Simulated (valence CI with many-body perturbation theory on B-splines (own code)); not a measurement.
The numbers below are computed, except where a source is named.
**From CI to CI+MBPT in Md LXXIX**

Level of theory: relativistic CI+MBPT: five valence electrons over a frozen Dirac-Fock core [Ar], a basis of 7 s, 7 p, 8 d, 6 f, 4 g, 1 h functions for each j, with the one-electron correlation potential Σ1, the two-electron term Σ2, the three-electron term Σ3, Breit, model QED; selected CI, second order for the rest (own B-spline code, finite nucleus).

No measured spectrum was set against this ion. As an estimate, large intervals hold to a few tenths of a per cent, small ones and those within an open d or f shell to about a per cent. Only levels of the ground parity were solved; by the run's estimate the other parity begins above the list, which can be wrong where configurations are misplaced.

Each rung adds one term. CI alone is the Dirac-Coulomb CI over the frozen core; QED comes last and gives the full result, which names the levels. Energies are above (3d3/2^4 3d5/2) J=5/2 on the same rung, in cm⁻¹.

Levels are named by their leading jj configuration (3d3/2^4 stands for four electrons in 3d with j = 3/2), which in mixed levels can hold well under half, so a name can repeat and another be missing. Letters in brackets count levels of one name in rising energy.

```json
{"Level": "(3d3/2^3 3d5/2^2) J=5/2 [a]", "CI alone": "2354550", "+ Σ1": "2360330", "+ Σ2": "2370620", "+ Σ3": "2372230", "+ Breit": "2330040", "Full": "2335830"}
{"Level": "(3d3/2^3 3d5/2^2) J=11/2", "CI alone": "2523550", "+ Σ1": "2529360", "+ Σ2": "2540910", "+ Σ3": "2540750", "+ Breit": "2444960", "Full": "2450740"}
{"Level": "(3d3/2^3 3d5/2^2) J=7/2 [a]", "CI alone": "2494200", "+ Σ1": "2500010", "+ Σ2": "2508780", "+ Σ3": "2509990", "+ Breit": "2449850", "Full": "2455620"}
{"Level": "(3d3/2^3 3d5/2^2) J=3/2 [a]", "CI alone": "2513200", "+ Σ1": "2519010", "+ Σ2": "2525560", "+ Σ3": "2526000", "+ Breit": "2488220", "Full": "2493990"}
{"Level": "(3d3/2^3 3d5/2^2) J=9/2", "CI alone": "2591140", "+ Σ1": "2596970", "+ Σ2": "2605530", "+ Σ3": "2606280", "+ Breit": "2531490", "Full": "2537270"}
{"Level": "(3d3/2^3 3d5/2^2) J=5/2 [b]", "CI alone": "2637790", "+ Σ1": "2643640", "+ Σ2": "2648470", "+ Σ3": "2650240", "+ Breit": "2591380", "Full": "2597160"}
{"Level": "(3d3/2^3 3d5/2^2) J=7/2 [b]", "CI alone": "2687100", "+ Σ1": "2692950", "+ Σ2": "2698200", "+ Σ3": "2698250", "+ Breit": "2637460", "Full": "2643240"}
{"Level": "(3d3/2^3 3d5/2^2) J=1/2", "CI alone": "2703570", "+ Σ1": "2709460", "+ Σ2": "2712230", "+ Σ3": "2713680", "+ Breit": "2670890", "Full": "2676710"}
{"Level": "(3d3/2^3 3d5/2^2) J=3/2 [b]", "CI alone": "2917460", "+ Σ1": "2923400", "+ Σ2": "2923680", "+ Σ3": "2924520", "+ Breit": "2891730", "Full": "2897540"}
```

How does the ionisation energy move along the ladder, and which term matters most?

CI alone 10401, + Σ1 10403, + Σ2 10414, + Σ3 10415, + Breit 10408, + QED 10407 eV. The largest step is Σ2, 12 eV. NIST lists 10410 ± 120 eV (theoretical).

Timing: the run behind this needed 72 s (wall time) on one thread of Arm Neoverse V1. The host was shared with other jobs.
